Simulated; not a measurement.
Ag$_{2}$ (SMILES [Ag][Ag]), singlet, at a GFN2-xTB geometry (such geometries of metal compounds can be far from the true shape) (core potentials on Ag), atoms displaced at random by about 0.02 Å a coordinate.

The input:
Input:
```yaml
crystal:
  periodic: [false, false, false]
  atoms:
    - {symbol: Ag, position_ang: [0.00610292, -0.00553535, -1.28601617]}
    - {symbol: Ag, position_ang: [-0.01592153, 0.01278375, 1.31612155]}
basis:
  gaussian:
    orbitals: def2-SV_P_.json
hamiltonian:
  xc: hf
relax: {}
```
The basis file holds def2-SV(P) in the JSON format of the Basis Set Exchange.

Q: What does this run give for the Mulliken (on the basis functions themselves) charges in atom order, dipole moment, total energy at the end of the optimisation, number of basis functions?

A: 
```json
{
  "Mulliken (on the basis functions themselves) charges in atom order": "Ag1 0.00, Ag2 0.00",
  "dipole_moment": "0.00 D",
  "total_energy_at_the_end_of_the_optimisation": "-292.182376 Ha",
  "number_of_basis_functions": "48"
}
```
